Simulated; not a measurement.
## Nudged elastic band run: F2GeH2O

input.yaml

```yaml
crystal:
  periodic: [false, false, false]
  atoms:
    - { symbol: Ge, position_ang: [0.228003, -0.070683, 0.435531] }
    - { symbol: H, position_ang: [-0.221442, 0.198569, 1.874895] }
    - { symbol: O, position_ang: [1.968583, -0.364734, 0.383251] }
    - { symbol: H, position_ang: [2.280164, -0.5408, -0.525534] }
    - { symbol: F, position_ang: [-0.175806, 1.253682, -0.627755] }
    - { symbol: F, position_ang: [-0.6176, -1.428134, -0.264388] }
basis:
  gaussian: { orbitals: def2-SVP }
hamiltonian:
  xc: pbe
  dispersion: d4
neb:
  order_check: false
  images: 7
  f_tol: 0.03
  max_iterations: 60
  final_atoms:
    - { symbol: Ge, position_ang: [-0.46634781, 0.70114022, 0.47002541] }
    - { symbol: H, position_ang: [1.110501, -1.12979943, 0.78739271] }
    - { symbol: O, position_ang: [1.54693359, -0.24758635, 0.87836878] }
    - { symbol: H, position_ang: [1.83784067, -0.05884751, -0.04509589] }
    - { symbol: F, position_ang: [0.29571967, 0.85041934, -1.16306356] }
    - { symbol: F, position_ang: [-0.86274512, -1.06742626, 0.34837254] }
  initial_path:
    images:
      - { positions_ang: [[0.228003, -0.070683, 0.435531], [-0.221442, 0.198569, 1.874895], [1.968583, -0.364734, 0.383251], [2.280164, -0.5408, -0.525534], [-0.175806, 1.253682, -0.627755], [-0.6176, -1.428134, -0.264388]] }
      - { positions_ang: [[0.17089335, -0.05289115, 0.32703596], [0.06562238, 0.14854636, 1.77758041], [1.95218336, -0.27377812, 0.41483822], [2.26479283, -0.64385625, -0.29636992], [-0.32996917, 1.28334535, -0.60943733], [-0.66162074, -1.41346619, -0.33764733]] }
      - { positions_ang: [[0.1137837, -0.03509931, 0.21854091], [0.35268675, 0.09852373, 1.68026582], [1.93578371, -0.18282224, 0.44642543], [2.24942166, -0.7469125, -0.06720584], [-0.48413235, 1.3130087, -0.59111967], [-0.70564148, -1.39879838, -0.41090666]] }
      - { positions_ang: [[0.05667405, -0.01730746, 0.11004587], [0.63975113, 0.04850109, 1.58295124], [1.91938407, -0.09186636, 0.47801265], [2.23405049, -0.84996875, 0.16195824], [-0.63829552, 1.34267205, -0.572802], [-0.74966222, -1.38413057, -0.48416599]] }
      - { positions_ang: [[-0.0004356, 0.00048439, 0.00155082], [0.9268155, -0.00152155, 1.48563665], [1.90298443, -0.00091048, 0.50959987], [2.21867933, -0.953025, 0.39112232], [-0.7924587, 1.37233539, -0.55448434], [-0.79368296, -1.36946276, -0.55742532]] }
      - { positions_ang: [[-0.11691366, 0.17564834, 0.11866947], [0.97273688, -0.28359102, 1.31107566], [1.81397172, -0.06257945, 0.6017921], [2.12346966, -0.72948063, 0.28206777], [-0.5204141, 1.24185638, -0.70662914], [-0.8109485, -1.29395363, -0.33097585]] }
      - { positions_ang: [[-0.23339171, 0.3508123, 0.23578812], [1.01865825, -0.56566049, 1.13651468], [1.72495901, -0.12424842, 0.69398432], [2.02826, -0.50593626, 0.17301321], [-0.24836951, 1.11137736, -0.85877395], [-0.82821404, -1.21844451, -0.10452639]] }
      - { positions_ang: [[-0.34986976, 0.52597626, 0.35290677], [1.06457962, -0.84772996, 0.9619537], [1.6359463, -0.18591738, 0.78617655], [1.93305034, -0.28239188, 0.06395866], [0.02367508, 0.98089835, -1.01091875], [-0.84547958, -1.14293538, 0.12192308]] }
      - { positions_ang: [[-0.46634781, 0.70114022, 0.47002541], [1.110501, -1.12979943, 0.78739271], [1.54693359, -0.24758635, 0.87836878], [1.83784067, -0.05884751, -0.04509589], [0.29571967, 0.85041934, -1.16306356], [-0.86274512, -1.06742626, 0.34837254]] }
```

Run as:

```bash
$ dft run input.yaml --threads 2 --pin off --max-ram 3072MiB --backend cpu --events-out ev --progress --plain --runs-dir out
```

Output, in part (warnings, iteration lines, the closing report on the highest movable image, with atoms numbered from 0):

```
NEB end point (image 0): max|allowed force component| = 3.872e-3 eV/Å (the criterion of neb.relax_end_points is 1.000e-2)
NEB end point (image 8): max|allowed force component| = 2.641e-2 eV/Å (the criterion of neb.relax_end_points is 1.000e-2)
NEB iter   1: max|band force component| = 3.389e1 eV/Å  barrier→ = 10.9625 eV  barrier← = 11.0764 eV  Δτ_max = 0.1986 Å  (236 SCF iters)
NEB iter   2: max|band force component| = 9.951e0 eV/Å  barrier→ = 2.4561 eV  barrier← = 2.5700 eV  Δτ_max = 0.1951 Å  (222 SCF iters)
NEB iter   3: max|band force component| = 5.056e0 eV/Å  barrier→ = 2.0343 eV  barrier← = 2.1482 eV  Δτ_max = 0.1983 Å  (225 SCF iters)
NEB iter   4: max|band force component| = 1.219e0 eV/Å  barrier→ = 1.7600 eV  barrier← = 1.8739 eV  Δτ_max = 0.1982 Å  (216 SCF iters)
NEB iter   5: max|band force component| = 1.139e0 eV/Å  barrier→ = 1.7199 eV  barrier← = 1.8338 eV  Δτ_max = 0.1484 Å  (216 SCF iters)
NEB iter   6: max|band force component| = 2.397e0 eV/Å  barrier→ = 1.9586 eV  barrier← = 2.0726 eV  Δτ_max = 0.0757 Å  (206 SCF iters)
NEB iter   7: max|band force component| = 8.382e-1 eV/Å  barrier→ = 1.9935 eV  barrier← = 2.1075 eV  Δτ_max = 0.1053 Å  (193 SCF iters)
NEB iter   8: max|band force component| = 3.473e-1 eV/Å  barrier→ = 2.0682 eV  barrier← = 2.1821 eV  CI = image 3  Δτ_max = 0.0593 Å  (198 SCF iters)
NEB iter   9: max|band force component| = 1.578e-1 eV/Å  barrier→ = 2.0661 eV  barrier← = 2.1800 eV  CI = image 3  Δτ_max = 0.0374 Å  (185 SCF iters)
NEB iter  10: max|band force component| = 6.560e-2 eV/Å  barrier→ = 2.0651 eV  barrier← = 2.1790 eV  CI = image 3  Δτ_max = 0.0120 Å  (184 SCF iters)
NEB iter  11: max|band force component| = 4.592e-2 eV/Å  barrier→ = 2.0646 eV  barrier← = 2.1785 eV  CI = image 3  Δτ_max = 0.0073 Å  (179 SCF iters)
NEB iter  12: max|band force component| = 2.856e-2 eV/Å  barrier→ = 2.0645 eV  barrier← = 2.1784 eV  CI = image 3  Δτ_max = 0.0000 Å  (356 SCF iters)
Total energy: -64003.26623082 eV, -2352.0766510105 hartree
Atom 0 at    -0.169159     0.055714     0.361625 Å, force    -0.002564    -0.000078    -0.004749 eV/Å
Atom 1 at     0.855380    -0.049321     1.617701 Å, force     0.001582     0.000960     0.006384 eV/Å
Atom 2 at     1.778002    -0.006586     0.408845 Å, force    -0.004169    -0.004523    -0.001394 eV/Å
Atom 3 at     2.114991    -0.903686     0.183568 Å, force     0.007504     0.001366    -0.000445 eV/Å
Atom 4 at    -0.553143     1.353481    -0.753761 Å, force    -0.000697     0.000407    -0.000341 eV/Å
Atom 5 at    -0.564169    -1.401703    -0.541979 Å, force    -0.001655     0.001868     0.000545 eV/Å
Dipole moment:     0.199285    -0.254812     0.414799 e Å
```

The forces met the threshold. Neighbouring images differ by up to 1.7 eV, so the band resolves the path poorly. A vibrational analysis at the climbing image gives one clearly imaginary mode, 1164i cm⁻¹: a first-order saddle point. The orbitals stay closed-shell, which can raise the energy where a bond breaks towards radicals; this wasn't checked here.

Final band (atoms are numbered from 1 in the order of the input):

```json
{"image": "0", "path coordinate (Å)": "0.00", "energy (kcal/mol)": "0.0", "Ge1–H2 (Å)": "1.53", "H2–O3 (Å)": "2.71"}
{"image": "1", "path coordinate (Å)": "0.71", "energy (kcal/mol)": "1.4", "Ge1–H2 (Å)": "1.53", "H2–O3 (Å)": "2.74"}
{"image": "2", "path coordinate (Å)": "1.41", "energy (kcal/mol)": "15.1", "Ge1–H2 (Å)": "1.53", "H2–O3 (Å)": "2.28"}
{"image": "3", "path coordinate (Å)": "2.12", "energy (kcal/mol)": "47.6", "Ge1–H2 (Å)": "1.62", "H2–O3 (Å)": "1.52"}
{"image": "4", "path coordinate (Å)": "2.81", "energy (kcal/mol)": "8.8", "Ge1–H2 (Å)": "2.19", "H2–O3 (Å)": "1.00"}
{"image": "5", "path coordinate (Å)": "3.49", "energy (kcal/mol)": "1.0", "Ge1–H2 (Å)": "2.73", "H2–O3 (Å)": "0.98"}
{"image": "6", "path coordinate (Å)": "4.17", "energy (kcal/mol)": "1.0", "Ge1–H2 (Å)": "2.75", "H2–O3 (Å)": "0.98"}
{"image": "7", "path coordinate (Å)": "4.86", "energy (kcal/mol)": "-0.7", "Ge1–H2 (Å)": "2.68", "H2–O3 (Å)": "0.98"}
{"image": "8", "path coordinate (Å)": "5.54", "energy (kcal/mol)": "-2.6", "Ge1–H2 (Å)": "2.44", "H2–O3 (Å)": "0.99"}
```

Time of the run: 91 s on 2 threads of Arm Neoverse V1, on a shared host, peak memory 0.12 GiB.
